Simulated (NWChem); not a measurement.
GaH$_{3}$SCl$_{2}$; SMILES of its parts S.[Cl][GaH][Cl]

```xyz
7

Ga    -0.3237     0.0008     0.6168
H     -0.2766    -0.0001     2.1769
Cl    -0.8390    -1.8205    -0.4934
Cl    -0.8313     1.8243    -0.4934
S      2.1900    -0.0050    -0.1541
H      1.8296    -0.9906    -1.0286
H      1.8352     0.9826    -1.0284
```
Atoms are numbered in this order, from 1.

Program: NWChem. Structure relaxed at the PBE-D3(BJ)/def2-SVP level. B3LYP is NWChem's, with the RPA form of VWN correlation. Total energies compare along this basis series because the functional is fixed.

```json
[
 {"level": "B3LYP/cc-pVDZ", "basis functions": "96", "energy (Ha)": "-3245.4378", "highest occupied level (eV)": "-8.18", "orbital gap (eV)": "7.41", "dipole (D)": "3.63", "relative time": "1"},
 {"level": "B3LYP/aug-cc-pVDZ", "basis functions": "144", "energy (Ha)": "-3245.4485", "highest occupied level (eV)": "-8.35", "orbital gap (eV)": "7.18", "dipole (D)": "3.55", "relative time": "2"},
 {"level": "B3LYP/cc-pVTZ", "basis functions": "187", "energy (Ha)": "-3245.5632", "highest occupied level (eV)": "-8.31", "orbital gap (eV)": "7.25", "dipole (D)": "3.59", "relative time": "1"},
 {"level": "B3LYP/aug-cc-pVTZ", "basis functions": "278", "energy (Ha)": "-3245.5661", "highest occupied level (eV)": "-8.36", "orbital gap (eV)": "7.17", "dipole (D)": "3.55", "relative time": "6"}
]
```

Times are rough ratios from one shared machine.
